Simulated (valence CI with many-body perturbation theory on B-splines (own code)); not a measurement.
# From CI to CI+MBPT in Rn23+

Calculated by relativistic CI+MBPT: three valence electrons over a frozen Dirac-Fock core [Kr] 4d10 4f14, radial functions for each j: 11 s, 11 p, 9 d, 7 f, 5 g, 2 h, 1 i, with the one-electron correlation potential Σ1, the two-electron term Σ2, the three-electron term Σ3, Breit, model QED; selected CI, second order for the rest (own B-spline code, finite nucleus).

No measured spectrum was set against this ion. As an estimate, levels hold to about 250 cm⁻¹ or 0.2 % of their energy and the worst to 1 %, as in measured heavy ions of charge 2 to 7. The list stops below the first excitations out of the core.

Each rung adds one term. CI alone is the Dirac-Coulomb CI over the frozen core; QED comes last and gives the full result, which names the levels. Energies are above (5s^2 5p1/2) J=1/2 on the same rung, in cm⁻¹.

Levels are named by their leading jj configuration (3d3/2^4 stands for four electrons in 3d with j = 3/2), which in mixed levels can hold well under half, so a name can repeat and another be missing.

```
                 Level  CI alone    + Σ1    + Σ2    + Σ3  + Breit    Full
    (5s^2 5p3/2) J=3/2    349737  354500  356185  356204   352372  352627
    (5s 5p1/2^2) J=1/2    435110  436055  438634  438647   441303  437260
(5s 5p1/2 5p3/2) J=3/2    726807  732298  740814  740903   739800  736023
(5s 5p1/2 5p3/2) J=5/2    765047  770670  776378  776430   775178  771430
```

Problem. How does the ionisation energy move along the ladder, and which term matters most?

Solution. CI alone 660.39, + Σ1 663.23, + Σ2 663.48, + Σ3 663.46, + Breit 662.50, + QED 662.48 eV. The largest step is Σ1, 2.83 eV. NIST lists 680 ± 30 eV (theoretical).

Timing: the run behind this took 88 s on one thread of Arm Neoverse V1. The host was shared with other jobs, which can slow a run.
